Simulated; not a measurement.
System: sum formula AlN$_{2}$OH$_{5}$, net charge 0, singlet state. SMILES: [NH2][Al]([NH2])[OH]

Atoms: N1, Al2, N3, O4, H5, H6, H7, H8, H9. Bonds: N1-Al2, N1-H5, N1-H6, Al2-N3, Al2-O4, N3-H7, N3-H8, O4-H9.

Optimised bond lengths (Å) and angles (degrees) at several levels: HF/def2-TZVP with the program; PBE/def2-TZVP with the program; r2SCAN/def2-TZVP with the program; PBE0/def2-TZVP with the program; MP2/def2-TZVP with the program.

```csv
coordinate,HF/def2-TZVP,PBE/def2-TZVP,r2SCAN/def2-TZVP,PBE0/def2-TZVP,MP2/def2-TZVP
N1-Al2,1.759,1.776,1.764,1.764,1.771
N1-H5,0.994,1.014,1.007,(withheld),1.007
N1-H6,0.994,1.014,1.007,(withheld),1.008
Al2-N3,1.764,1.782,1.770,(withheld),1.776
Al2-O4,1.681,1.717,1.700,(withheld),1.707
O4-H9,0.936,0.965,0.956,(withheld),0.958
Al2-N1-H5,126.0,125.9,126.2,126.0,126.0
Al2-N1-H6,123.8,123.5,123.7,123.5,123.6
```

**Question.** Fill in the missing entries.

**Answer.** 
- N1-H5, PBE0/def2-TZVP: 1.005
- N1-H6, PBE0/def2-TZVP: 1.006
- Al2-N3, PBE0/def2-TZVP: 1.769
- Al2-O4, PBE0/def2-TZVP: 1.698
- O4-H9, PBE0/def2-TZVP: 0.954
